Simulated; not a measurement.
`[SiH3][O][Mg][Cl]` + `C=C(O)F` → `C=C(F)O[SiH3]` + `[OH][Mg][Cl]`  (ligand exchange at the Si–O bond)

Program: an electronic-structure code. Geometries: PBE0-D4/def2-TZVP. ΔE: electronic, gas phase. CBS: MP2 limit from def2 TZ/QZ plus the TZ coupled-cluster correction, frozen cores. DFT in def2-TZVPP. For Mg outer-core shells are correlated without core-valence functions, which leaves a few kJ/mol of doubt a bond. Each species was taken in one conformer, which may not be the lowest.

`[SiH3][O][Mg][Cl]`:

Cartesian coordinates in Å:
```
Si 0.489 0.927 -0.735
O -0.128 -0.242 0.192
Mg -0.808 -1.531 1.214
Cl -1.638 -3.103 2.462
H 1.067 0.368 -1.992
H -0.557 1.918 -1.118
H 1.574 1.663 -0.023
```

`C=C(O)F`:

Cartesian coordinates in Å:
```
C -0.110 0.711 0.785
C -0.060 -0.101 -0.254
O 0.690 -1.199 -0.364
F -0.794 0.105 -1.354
H -0.759 1.572 0.760
H 0.498 0.509 1.652
H 0.535 -1.597 -1.226
```

`C=C(F)O[SiH3]`:

Cartesian coordinates in Å:
```
C 1.861 -0.881 0.557
C 0.860 -0.151 0.100
F 1.080 0.977 -0.595
O -0.432 -0.399 0.245
Si -1.696 0.527 -0.337
H 2.878 -0.574 0.374
H 1.652 -1.783 1.111
H -2.898 -0.209 0.110
H -1.645 0.606 -1.816
H -1.660 1.886 0.251
```

`[OH][Mg][Cl]`:

Cartesian coordinates in Å:
```
O 0.157 -1.157 -0.215
Mg -0.100 0.551 0.059
Cl -0.448 2.680 0.353
H 0.391 -2.074 -0.197
```

(1) Is it downhill or uphill in electronic energy at CCSD(T)/CBS, and by how much? (Estimate.)

(2) What do these levels give: PBE0-D4, B2PLYP, PBE0, SCS-MP2/def2-TZVPP, SCS-MP2/def2-QZVPP, HF/CBS(def2)? (Best estimate.)

Largest T1 diagnostic among the species: 0.012.

Answers

(1) The calculation gave: Uphill: ΔE = +36.4 kJ/mol.

(2) The calculation gave: PBE0-D4 35.7, B2PLYP 35.0, PBE0 37.4, SCS-MP2/def2-TZVPP 35.2, SCS-MP2/def2-QZVPP 36.0, HF/CBS(def2) 41.5 kJ/mol.

The D4 term adds −3.0 kJ/mol with B3LYP and −1.7 kJ/mol with PBE0; it sums over pairs of atoms, weighted by their polarisabilities, and B3LYP, whose exchange is more repulsive, gets the larger term. In def2-TZVPP, CCSD(T) changes the Hartree–Fock value by −4.1 kJ/mol (the triples alone add −0.5 kJ/mol) and MP2 changes it by −6.0 kJ/mol.

B3LYP here is the variant with VWN-RPA as its local correlation; programs differ in this.

Wall times of runs on species here (4 to 10 atoms): PBE0-D4/def2-TZVPP single point (4 runs), 0.65 to 5.5 s each on 2 to 4 threads; MP2/def2-QZVPP single point (3 runs), 11 to 25 s each on 2 to 4 threads; PBE0-D4/def2-TZVP relaxation (4 runs), 11 to 48 s each on 2 to 4 threads; CCSD(T)/def2-QZVPP single point, 20 s on 4 threads; PBE0-D4/def2-TZVP vibrational analysis (3 runs), 8.5 s to 2.6 min each on 2 to 4 threads; CCSD(T)/def2-TZVPP single point (4 runs), 2.3 s to 2.2 min each on 2 to 4 threads. They ran on Arm Neoverse V1 or Arm Neoverse V2 (where recorded). Some hosts were shared with other jobs. The program was a development build.
